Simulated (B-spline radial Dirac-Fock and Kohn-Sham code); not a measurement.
**Cm⁸⁶⁺: scattering cross sections and density moments**

System: curium as Cm⁸⁶⁺, configuration 1s2 2s2 2p6.

These are calculated numbers from an atomic code on a B-spline grid; the model is configuration-average Dirac-Fock orbitals.

```
Sum of ⟨r⟩                          : 0.4229 bohr
Sum of ⟨r²⟩                         : 0.02479 bohr²
Sum of ⟨1/r⟩                        : 499.22 per bohr
Langevin diamagnetic susceptibility : -0.0196 × 10⁻⁶ cm³/mol
Lamb shielding (α²/3)Σ⟨1/r⟩         : 8861 ppm
```

Coherent scattering is the Thomson cross section weighted by f₀², without anomalous dispersion; incoherent scattering is Klein-Nishina weighted by S. The Lamb formula is the non-relativistic shielding expression. Electron correlation is left out. A dash stands where the photon energy is too low for the impulse approximation behind that column.

```csv
hν (keV),coherent (b),incoherent (b),incoherent per electron (b)
1,66.52,–,–
8.0478,66.02,–,–
10,65.74,–,–
17.4793,64.18,–,–
50,50.84,–,–
100,29.01,–,–
500,2.589,2.410,0.241
1000,0.7362,1.952,0.195
```

Incoherent scattering overtakes coherent scattering between 500 and 1000 keV.
